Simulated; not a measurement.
A set of 12 reactions (redistribution), with CCSD(T)/CBS values in kJ/mol:

```csv
reaction,ΔE
`O=C[SiH](O)Cl` + `F[SiH](F)S` → `O=C[SiH](O)S` + `F[SiH](F)Cl`,-4.6
`S[SiH2][SiH2]CCl` + `[CH3][SnH2][SiH3]` → `[CH3][SnH2][SiH2]S` + `[SiH3][SiH2]CCl`,-1.9
`[OH][Ga]([Br])[O][SiH3]` + `[NH2][GaH][O][SiH3]` → `[SiH3][O][GaH][Br]` + `[NH2][GaH][O][SiH2]O`,-68.1
`[F][Hf]([SeH])([SeH])[SeH]` + `[F][Ga]([F])[SeH]` → `[SeH][Hf]([SeH])([SeH])[SeH]` + `[F][Ga]([F])[F]`,109.1
`[AlH2][O]CS` + `O[SiH2]S[SiH2]F` → `F[SiH2][S][AlH2]` + `O[SiH2]OCS`,-13.9
`[SiH3][SiH2][O][SnH3]` + `[CH3][SbH][NH2]` → `[CH3][SbH][SiH3]` + `N[SiH2][O][SnH3]`,-122.6
`C[SiH]1[SiH2]B1[SiH3]` + `[NH2][GeH]([OH])[F]` → `[OH][GeH]([F])[SiH3]` + `C[SiH]1[SiH2]B1N`,-58.2
`[OH][SnH2][O][SiH3]` + `C[N](C)[Ga]([OH])[SH]` → `C[N](C)[SnH2][OH]` + `[OH][Ga]([SH])[O][SiH3]`,15.2
`[CH3][AlH][CH2][TeH]` + `C=CO[SiH2]C` → `[CH3][AlH][O][SiH2]C` + `C=CC[TeH]`,-170.3
`O=C[SiH](O)Cl` + `FC(Cl)[TeH]` → `O[SiH](Cl)Cl` + `O=CC(F)[TeH]`,-182.5
`[F][Zr]([F])([F])[Cl]` + `C[Se][InH][Cl]` → `C[Se][Zr]([F])([F])[Cl]` + `[F][InH][Cl]`,129.9
`F[SiH2][SiH](F)Br` + `O[SiH2]C=S` → `O[SiH](F)[SiH2]F` + `S=C[SiH2]Br`,-4.0
```

Program: an electronic-structure code. Geometries: PBE0-D4/def2-TZVP. ΔE: electronic, gas phase. CBS: MP2 limit from def2 TZ/QZ plus the TZ coupled-cluster correction, frozen cores. This one scheme is used for every species. Functionals use def2-TZVPP. B3LYP here is the variant with VWN-RPA as its local correlation; programs differ in this. Elements past krypton have def2 core potentials. For Br, Ga, Ge, Hf, In, Sb, Se, Sn, Te, Zr outer-core shells are correlated without core-valence functions, which leaves a few kJ/mol of doubt a bond. Scalar relativity is left out up to krypton. One conformer a species, not always the lowest. Close contacts that the SMILES don't draw, and that count in the energies: S···Al 2.54 Å in `[AlH2][O]CS`; Te···Al 2.86 Å in `[CH3][AlH][CH2][TeH]`; H···Zr 2.72 Å in `C[Se][Zr]([F])([F])[Cl]`.

Task: Give the mean, mean absolute and largest difference (level minus CCSD(T)/CBS, kJ/mol) for: PBE-D4, r2SCAN-D4, PBE0-D4, B3LYP-D4, ωB97X-V, B2PLYP, PBE, PBE0, HF/def2-TZVPP, MP2/def2-TZVPP, CCSD(T)/def2-TZVPP, HF/def2-QZVPP, MP2/def2-QZVPP, HF/CBS(def2). (An estimate is asked.)

Result: Computed: 
```json
{"level": "PBE-D4", "mean": "3.9", "mean absolute": "7.3", "largest": "21.5"}
{"level": "r2SCAN-D4", "mean": "1.2", "mean absolute": "5.0", "largest": "-11.5"}
{"level": "PBE0-D4", "mean": "1.6", "mean absolute": "5.4", "largest": "-16.2"}
{"level": "B3LYP-D4", "mean": "0.5", "mean absolute": "4.0", "largest": "-15.5"}
{"level": "ωB97X-V", "mean": "1.3", "mean absolute": "5.0", "largest": "-20.6"}
{"level": "B2PLYP", "mean": "-0.5", "mean absolute": "2.8", "largest": "-8.2"}
{"level": "PBE", "mean": "4.0", "mean absolute": "8.1", "largest": "-22.5"}
{"level": "PBE0", "mean": "1.8", "mean absolute": "5.9", "largest": "-20.2"}
{"level": "HF/def2-TZVPP", "mean": "-4.2", "mean absolute": "9.5", "largest": "-26.6"}
{"level": "MP2/def2-TZVPP", "mean": "-2.2", "mean absolute": "6.4", "largest": "-21.5"}
{"level": "CCSD(T)/def2-TZVPP", "mean": "-0.4", "mean absolute": "2.3", "largest": "-8.3"}
{"level": "HF/def2-QZVPP", "mean": "-4.4", "mean absolute": "9.4", "largest": "-28.4"}
{"level": "MP2/def2-QZVPP", "mean": "-2.0", "mean absolute": "5.5", "largest": "-17.4"}
{"level": "HF/CBS(def2)", "mean": "-4.4", "mean absolute": "9.4", "largest": "-28.6"}
```

The largest T1 diagnostic in the set is 0.017, for `[F][Zr]([F])([F])[Cl]` (customary mark 0.02).

CCSD(T)/CBS is a level of theory with its own doubt, and the functionals carry their triple-zeta basis error, so these figures describe this set and don't rank the functionals.

Wall times of runs on species here (4 to 14 atoms): PBE-D4/def2-TZVPP single point (47 runs), 0.65 to 25 s each on 2 to 4 threads, plus one NVIDIA H100 GPU for 6 of the runs; B3LYP-D4/def2-TZVPP single point (47 runs), 1 to 16 s each on 2 to 4 threads, plus one NVIDIA H100 GPU for 6 of the runs; wB97X-V/def2-TZVPP single point (47 runs), 1.9 to 23 s each on 2 to 4 threads, plus one NVIDIA H100 GPU for 6 of the runs; MP2/def2-QZVPP single point (45 runs), 3.3 to 38 s each on 2 to 4 threads, plus one NVIDIA H100 GPU for 7 of the runs; CCSD(T)/def2-QZVPP single point (2 runs), 12 s to 1.9 min each on one NVIDIA H100 GPU, with 2 threads; PBE0-D4/def2-TZVP vibrational analysis (31 runs), 14 s to 3.9 min each on 2 to 4 threads, plus one NVIDIA H100 GPU for 4 of the runs. They ran on various AMD EPYC, Arm Neoverse and Intel Xeon processors (where recorded). Some hosts and some GPUs were shared with other jobs. The program was a development build.
